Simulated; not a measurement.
## An elementary step

Start structure (CH8N2Si, closed shell), relaxed at PBE0-D4/def2-TZVP:

```xyz
12
angstrom
Si -0.4922 -0.8937 0.4371
C 1.3045 -0.2953 0.7495
H 0.0899 0.6667 -1.6133
N -1.3459 0.5520 0.9413
N -0.3358 -0.2551 -1.5514
H 2.0365 -0.8723 0.1748
H 1.5493 -0.4459 1.8058
H 1.4594 0.7704 0.5283
H -0.8886 1.3873 1.2773
H -2.2850 0.4815 1.2950
H -1.2805 -0.1926 -1.9140
H 0.1884 -0.9031 -2.1306
```

The step: CH₈N₂Si ([CH3][Si]([NH2])[NH3]) → SiN₂H₄ ([NH2][Si][NH2]) + CH₄; bonds formed: C2–H3; dative contacts that become bonds: Si1–N5; bonds broken: Si1–C2, H3–N5. Basis: def2-TZVPP and def2-QZVPP; cores frozen in the correlated methods. Extrapolation: Hartree–Fock as exp(−7.88 √X), correlation as X^−2.97. Energies below are by CCSD(T) at an estimated basis limit (MP2 extrapolated from triple and quadruple zeta, plus CCSD(T) − MP2 in triple zeta).

**Question.** What are the electronic barrier and the energy of the step, from the start structure to the end structure? (An estimate is asked for; the value comes from the calculation.)

**Answer.** By the calculation: Barrier 158.7 kJ/mol; step energy -63.5 kJ/mol (downhill); reverse barrier, their difference, 222.2 kJ/mol. Barrier and step energy count from the start structure, the reverse barrier from the end structure.

The saddle point: One imaginary mode of 1490i cm⁻¹.
```
  pair  start (Å)  saddle (Å)  end (Å)
Si1–N5       2.09        1.91     1.72
 C2–H3       2.83        1.41     1.09
Si1–C2       1.92        2.21     4.55
 H3–N5       1.02        1.30     3.12
```

Zero-point energy (harmonic, PBE0-D4): ZPE is 265.1 kJ/mol at the start and 249.5 kJ/mol at the saddle, so the barrier goes from 158.7 to 143.2 kJ/mol.

First-order rate constant out of the start structure at 498 K by transition-state theory, with harmonic vibrational free energies alone and no tunnelling: ΔA‡ = 148.7 kJ/mol, so k = (kB T/h) exp(−ΔA‡/kB T) ≈ 10^-3 s⁻¹ (an order of magnitude at best: rotation, the number of equivalent paths and anharmonicity are left out).

The T1 diagnostic stays at or below 0.013.

Labels in which every atom is bracketed show which atoms are joined, not bond orders.

For scale, one of the runs: CCSD(T)/def2-TZVPP, 247 basis functions, launched by `dft run in.yaml --threads 4 --pin off --events-out ev --progress --plain --max-ram 9574MiB`. Time: 93 s of wall clock on 4 CPU threads of an Arm Neoverse V2; the host was shared. Peak host memory: 5.1 GiB.
